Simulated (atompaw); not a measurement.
**Pa: PAW (atompaw) pseudisation with PBEsol, scalar-relativistic reference atom.**

atompaw 4.2.0.5 input, output lines left out:

```
Pa 91
GGA-PBESOL scalarrelativistic loggrid 2001 logderivrange -6 5 276
7 7 6 5 0 0
7 1 0
6 2 2
5 3 1
0 0 0
c
c
c
c
c
v
v
c
c
c
c
v
v
c
c
c
v
c
v
3
3.00 2.60 2.30 1.80
n
n
y
2.3
n
y
0.7
n
custom rrkj gramschmidtortho besselshape
4 0 ultrasoft
1.90
3.00
2.25
3.00
3.00
3.00
1.50
3.00
```

All-electron outer shells of the reference configuration (PBEsol, scalar-relativistic, ld1.x):

```json
{"shell": "5p", "level (eV)": "-201.21", "outermost node (bohr)": "0.41", "outermost maximum (bohr)": "0.71"}
{"shell": "5d", "level (eV)": "-97.18", "outermost node (bohr)": "0.43", "outermost maximum (bohr)": "0.81"}
{"shell": "6s", "level (eV)": "-48.40", "outermost node (bohr)": "0.80", "outermost maximum (bohr)": "1.37"}
{"shell": "6p", "level (eV)": "-24.40", "outermost node (bohr)": "0.90", "outermost maximum (bohr)": "1.63"}
{"shell": "5f", "level (eV)": "-5.16", "outermost node (bohr)": "0.45", "outermost maximum (bohr)": "1.09"}
{"shell": "7s", "level (eV)": "-4.54", "outermost node (bohr)": "1.77", "outermost maximum (bohr)": "3.45"}
{"shell": "6d", "level (eV)": "-3.13", "outermost node (bohr)": "1.09", "outermost maximum (bohr)": "2.37"}
{"shell": "7p", "level (eV)": "-1.21", "outermost node (bohr)": "2.21", "outermost maximum (bohr)": "4.78"}
```

Q: Estimate the cutoffs (Ry, on a coarse ladder) from which the occupation-weighted sum of valence levels, in a spherical-Bessel basis at the reference potential, stays within 10 and 1 mRy of its value at 400 Ry.

A: 55 Ry and 80 Ry.

Q: What does a ghost test show?

A: No extra level below or beside the all-electron valence levels (s, p, d, f tested). The logarithmic derivative shows an extra or strongly shifted pseudo pole above the reference energy (s near 1.20 Ry).

Q: Is the overlap operator S = 1 + Σ q|β⟩⟨β| positive definite (Bessel basis up to 400 Ry)?

A: Barely: its lowest eigenvalue is 0.021 (p channel).

Q: Which valence shell sets the plane-wave cutoff?

A: 5f: its level needs 80 Ry to come within 1 mRy, against 15 Ry for 6s.

Run time: the atompaw run behind this took 12 s (wall time) on one thread (processor not recorded).
